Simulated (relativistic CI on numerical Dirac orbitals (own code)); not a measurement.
One change at a time: Cn⁷¹⁺

Base calculation: Dirac-Coulomb-Breit CI, separate exchange-only KLI orbitals for each configuration, model QED, unscaled Slater integrals.

Configuration list (outside the closed core [Ar] 3d10): 4s2 4p6 4d5, 4s2 4p6 4d4 4f, 4s2 4p5 4d6, 4s 4p6 4d5 4f, 4p6 4d7, 4p5 4d8, 4s2 4p6 4d3 5s2, 4s2 4p6 4d2 4f 5s2, 4s 4p6 4d3 4f 5s2. Double excitations out of closed p, d and f shells are left out; levels of such configurations are missing from the list, as are those of other unlisted configurations, and high levels can miss mixing partners.

Variants: (1) valence Slater integrals scaled by 0.9; (2) configuration mixing switched off. Shifts of the energy above 4s2 4p6 4d5 2D_5/2, in cm⁻¹, for the lowest level and the first level of each name with at least 55 % of one term (blank where a level changes its place among those of its configuration and J or its character, or is not in the variant):

| Level | Base | Δ(1) | Δ(2) |
| --- | --- | --- | --- |
| 4s2 4p6 4d5 2D_5/2 | 0 | 0 | 0 |
| 4s2 4p6 4d5 2D_3/2 | 1456954 | -18342 | +460 |
| 4s2 4p6 4d5 4G_9/2 | 2490500 | +3220 | -518 |
| 4s2 4p6 4d5 2I_13/2 | 2512419 | +358 | -519 |
| 4s2 4p6 4d5 4D_1/2 | 2519898 | +1043 | -515 |
| 4s2 4p6 4d5 2G_7/2 | 2582092 | -5865 | -519 |
| 4s2 4p6 4d5 4F_5/2 | 2591693 | -6208 | +41 |
| 4s2 4p6 4d5 2P_3/2 | 2771919 | -24166 | +111 |

At this charge energies of transitions that change n are usually good to better than 1 %, and those within a shell (Δn = 0) to a few per cent.

Ionisation energy from the two ground configurations alone: base 5326.53 eV.

LS names give the leading component of a level, which can be under half, so a name can repeat, a term be missing and a line seem to break the LS rules.

Timing: 3 timed runs behind this took 0.86 to 0.88 s of wall time each, on one thread of Intel Xeon 6975P-C (Granite Rapids). The hosts were shared, so the times are rough.
